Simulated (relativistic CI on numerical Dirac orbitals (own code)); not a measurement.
One change at a time: Bk96+

Base calculation: Dirac-Coulomb-Breit CI, KLI orbitals optimised for each configuration, a model potential for QED.

CI space: 1s, 2s, 2p, 3s, 3p, 3d, 4s, 4p, 4d, 4f, 5s, 5p, 5d, 5f, 5g, 6s, 6p, 6d. Levels of other configurations are missing.

Variants: (1) QED terms removed; (2) non-relativistic limit. Shifts of the energy above 1s 2S_1/2, in eV, for the lowest level and the first level of each name with at least 55 % of one term (blank where a level changes its place among those of its configuration and J or its character, or is not in the variant):

```tsv
Level	Base	Δ(1)	Δ(2)
1s 2S_1/2	0	0	0
2p 2P°_1/2	110423	+305	-14430
2s 2S_1/2	110528	+257	-14533
2p 2P°_3/2	116338	+306	-20346
3p 2P°_1/2	132776	+316	-19003
3s 2S_1/2	132807	+302	-19033
3d 2D_3/2	134537	+320	-20764
3p 2P°_3/2	134541	+316	-20768
3d 2D_5/2	134972	+319	-21199
4p 2P°_1/2	140330	+319	-20334
4s 2S_1/2	140342	+313	-20346
4d 2D_3/2	141062	+320	-21066
4p 2P°_3/2	141063	+319	-21068
4f 2F°_5/2	141247	+320	-21251
4d 2D_5/2	141247	+320	-21251
4f 2F°_7/2	141334	+320	-21338
5p 2P°_1/2	143716	+320	-20840
5s 2S_1/2	143723	+317	-20847
5d 2D_3/2	144086	+320	-21210
5p 2P°_3/2	144087	+320	-21211
5f 2F°_5/2	144181	+320	-21305
5d 2D_5/2	144181	+320	-21305
```

Timing: 3 timed runs behind this took 0.2 to 1.4 s of wall time each, on one thread (processor not recorded).
